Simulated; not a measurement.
Consider the cleavage of the Si–Si bond: `[SiH3][SiH]1OC1(Cl)Cl` + `OC(F)(F)F` → `FC(F)(F)O[SiH3]` + `ClC1(Cl)O[SiH2]1`.

Isolated molecules relaxed with PBE0-D4/def2-TZVP; ΔE leaves out vibrations. CCSD(T)/CBS is the MP2 limit (def2-TZVPP, def2-QZVPP) plus CCSD(T) − MP2 in def2-TZVPP, frozen cores. Each species was taken in one conformer, which may not be the lowest.

`[SiH3][SiH]1OC1(Cl)Cl`:

Cartesian coordinates in Å:
```
Si -1.078 1.440 0.560
Si -0.271 -0.723 0.231
O 0.112 -1.151 -1.371
C 1.299 -1.043 -0.643
Cl 2.177 -2.560 -0.497
Cl 2.360 0.243 -1.211
H -0.271 2.382 -0.249
H -2.506 1.487 0.151
H -0.970 1.756 2.007
H -0.853 -1.833 1.022
```

`OC(F)(F)F`:

Z-matrix (Å, degrees):
```
C
F 1 1.340
F 1 1.319 2 108.6
O 1 1.341 2 112.3 3 -120.0
F 1 1.340 2 106.5 3 116.8
H 4 0.964 1 109.1 2 -59.9
```

`FC(F)(F)O[SiH3]`:

Z-matrix (Å, degrees):
```
C
F 1 1.345
F 1 1.326 2 107.9
F 1 1.338 2 106.8 3 115.7
O 1 1.328 2 112.1 3 -121.4
Si 5 1.679 1 126.7 2 -39.5
H 6 1.480 5 109.6 1 75.2
H 6 1.481 5 109.5 1 -46.4
H 6 1.476 5 103.9 1 -165.8
```

`ClC1(Cl)O[SiH2]1`:

Cartesian coordinates in Å:
```
Cl 2.058 0.240 -1.030
C 0.408 -0.245 -0.669
Cl -0.076 -1.621 -1.650
O -0.511 0.822 -0.710
Si -0.444 0.222 0.864
H 0.201 1.092 1.864
H -1.636 -0.510 1.331
```

```
                species  CCSD(T)/CBS(def2) energy (Eh)
`[SiH3][SiH]1OC1(Cl)Cl`                    -1613.31279
            `OC(F)(F)F`                     -413.21409
      `FC(F)(F)O[SiH3]`                     -703.52608
     `ClC1(Cl)O[SiH2]1`                    -1323.02968
```

(1) Work out ΔE.

(2) What do rigid-rotor, harmonic-oscillator terms from PBE0-D4/def2-TZVP frequencies (298.15 K, 1 bar) make of the CCSD(T)/CBS value? (An estimate is asked.)

Largest T1 diagnostic among the species: 0.015.

## Answers

(1) ΔE = (-703.52608) + (-1323.02968) − (-1613.31279) − (-413.21409) = -0.02888 Eh = -75.8 kJ/mol.

(2) Computed: ΔZPE = -3.6 kJ/mol, ΔH = -81.2 kJ/mol, ΔS = -6 J/(mol·K), ΔG = -79.5 kJ/mol. Modes under 50 cm⁻¹ make the entropy rough.

In def2-TZVPP, CCSD(T) changes the Hartree–Fock value by +25.4 kJ/mol (the triples alone add +4.1 kJ/mol) and MP2 changes it by +18.4 kJ/mol. The D4 term adds +3.1 kJ/mol with B3LYP and +2.0 kJ/mol with PBE0; it sums over pairs of atoms, weighted by their polarisabilities, and B3LYP, whose exchange is more repulsive, gets the larger term. From BLYP to BHLYP (50 % exact exchange), in def2-TZVPP and without D4, ΔE moves by −15.3 kJ/mol.

B3LYP here is the variant with VWN-RPA as its local correlation; programs differ in this.

Wall times of runs on species here (6 to 10 atoms): PBE0-D4/def2-TZVPP single point (4 runs), 1.6 to 4.5 s each; MP2/def2-QZVPP single point (4 runs), 11 to 24 s each; PBE0-D4/def2-TZVP relaxation (4 runs), 16 to 50 s each; CCSD(T)/def2-TZVPP single point (4 runs), 26 s to 3.4 min each; PBE0-D4/def2-TZVP vibrational analysis (4 runs), 60 s to 3.1 min each. They ran on 2 to 4 threads of Arm Neoverse V1 or Intel Xeon 6975P-C (where recorded). Some hosts were shared, so the times are rough. The program was a development build.
